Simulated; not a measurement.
Geometry optimisation, UKS PBE-D4/STO-3G.

Input:

```yaml
crystal:
  periodic: [false, false, false]
  atoms:
    - { symbol: C, position_ang: [-0.9794, 1.5204, -0.6321] }
    - { symbol: Si, position_ang: [0.2006, 0.7679, 0.4937] }
    - { symbol: C, position_ang: [0.1783, -1.1278, 0.2333] }
    - { symbol: O, position_ang: [1.1139, -1.8509, 1.1388] }
    - { symbol: O, position_ang: [0.5723, -1.5951, -1.0698] }
    - { symbol: H, position_ang: [-1.0344, 2.6678, -0.5175] }
    - { symbol: H, position_ang: [-0.7636, 1.3533, -1.6864] }
    - { symbol: H, position_ang: [-2.0006, 1.2145, -0.4526] }
    - { symbol: H, position_ang: [-0.1367, 1.1286, 1.9443] }
    - { symbol: H, position_ang: [1.5615, 1.3139, 0.2183] }
    - { symbol: H, position_ang: [-0.8306, -1.4521, 0.4469] }
    - { symbol: H, position_ang: [0.7243, -2.7663, 1.1266] }
    - { symbol: H, position_ang: [1.4146, -1.2091, -1.2288] }
magnetization:
  spin_polarized: true
basis:
  gaussian: { orbitals: STO-3G }
hamiltonian:
  xc: pbe
  dispersion: d4
relax:
  f_tol: 0.02
  max_steps: 40
output:
  orbitals: {}
```

Run as:

```bash
$ dft run input.yaml --threads 1 --pin off --max-ram 2048MiB --backend cpu --events-out ev --progress --plain --runs-dir out
```

**Question.** Where does it end, and by what steps?

**Answer.** The forces met the threshold. Limits of this set-up: minimal basis. After 5 steps the energy has fallen by 0.843 eV; H12 moved furthest, 0.19 Å.

```csv
step,energy less start (eV),largest force component (eV/Å),accepted
0,0.0000,6.093,yes
1,-0.7828,0.945,yes
2,-0.8319,0.617,yes
3,-0.8417,0.188,yes
4,-0.8429,0.040,yes
5,-0.8430,0.013,yes
```

```xyz
13
Properties=species:S:1:pos:R:3
C -1.009 1.593 -0.640
Si 0.209 0.761 0.524
C 0.156 -1.147 0.247
O 1.062 -1.731 1.262
O 0.494 -1.604 -1.122
H -0.974 2.691 -0.538
H -0.785 1.345 -1.691
H -2.043 1.270 -0.434
H -0.125 1.070 1.909
H 1.561 1.230 0.246
H -0.900 -1.524 0.371
H 0.911 -2.748 1.103
H 1.463 -1.240 -1.221
```

Run time: 21 s on 1 thread of AMD EPYC 7R43 64-Core Processor (Zen 3) (shared host), peak memory 0.19 GiB.
